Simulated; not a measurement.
All-electron atom: the lutetium ion Lu2+ in [Xe] 4f14 6p1 (not the ground configuration). Method: scalar-relativistic Kohn-Sham, r2SCAN, spin-polarised, spherical densities, finite nucleus; open shells are filled with parallel spins first (spin-orbit coupling, left out, can overturn this in heavy ions); meta-GGA in the generalised Kohn-Sham scheme; Fermi nuclear charge, rms radius 5.37 fm; computed with a radial shooting solver on a logarithmic mesh with Libxc functionals.

Unscreened Slater integrals over Kohn-Sham orbitals (hartree). They are taken over the spin-up orbitals.

integral,value
"F0(6p,6p)",0.23688
"F2(6p,6p)",0.13238
"F0(6p,4f)",0.30914
"F2(6p,4f)",0.035579
"G2(6p,4f)",0.0093812
"G4(6p,4f)",0.0084098
"F0(6p,5p)",0.29640
"F2(6p,5p)",0.068644
"G0(6p,5p)",0.013181
"G2(6p,5p)",0.017649
"F0(6p,5s)",0.30045
"G1(6p,5s)",0.021528
"F0(4f,4f)",1.3066
"F2(4f,4f)",0.61292
"F4(4f,4f)",0.38305
"F6(4f,4f)",0.27517
"F0(4f,5p)",0.79427
"F2(4f,5p)",0.26334
"G2(4f,5p)",0.13408
"G4(4f,5p)",0.10343
"F0(4f,5s)",0.89933
"G3(4f,5s)",0.16046
"F0(5p,5p)",0.65780
"F2(5p,5p)",0.35462
"F0(5p,5s)",0.70597
"G1(5p,5s)",0.47046
"F0(5s,5s)",0.76978

Derived for the open shells (J is the average intra-shell exchange parameter used in DFT+U). 6p: J = F2/5 = 0.02648 hartree.

Timing: the run behind this needed 0.45 s of wall time on one thread (processor not recorded).
